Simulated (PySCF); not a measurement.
Compound: [W(CN)(CO)5]-, C₆NO₅W (charge -1 and singlet state).
Bonds: W1–C2, W1–C4, W1–C6, W1–C8, W1–C10, W1–C12, C2–N3, C4–O5, C6–O7, C8–O9, C10–O11, C12–O13.

The closed-shell ground state was solved at several levels (PySCF, density fitting, gas phase). Isolated species at its PBE0-D3(BJ)/def2-SVP geometry, gas phase. Atoms past krypton carry effective core potentials; spin–orbit coupling is left out. No diffuse functions stand in pcSseg-1 (def2-TZVP on W), which bears on an anion's orbital energies.

```tsv
level	basis functions	total energy (Eh)	HOMO (eV)	LUMO (eV)	gap (eV)
PBE0/def2-SVPD	290	-725.6109	-2.72	1.87	4.59
PBE0/pcSseg-1 (def2-TZVP on W)	244	-726.0445	-2.55	2.05	4.60
```

(1) Estimate the row for B3LYP/pcSseg-1 (def2-TZVP on W), a basis of 244 functions; the other rows only guide the guess.

Answers

(1) Total energy -726.8147 Eh, HOMO -2.34 eV, LUMO 1.86 eV, gap 4.20 eV.

Time and hardware: 3 timed runs behind this (inputs of 13 atoms) needed 1.9 to 4.2 min of wall time each, on one thread of AMD EPYC. The hosts were shared with other jobs.
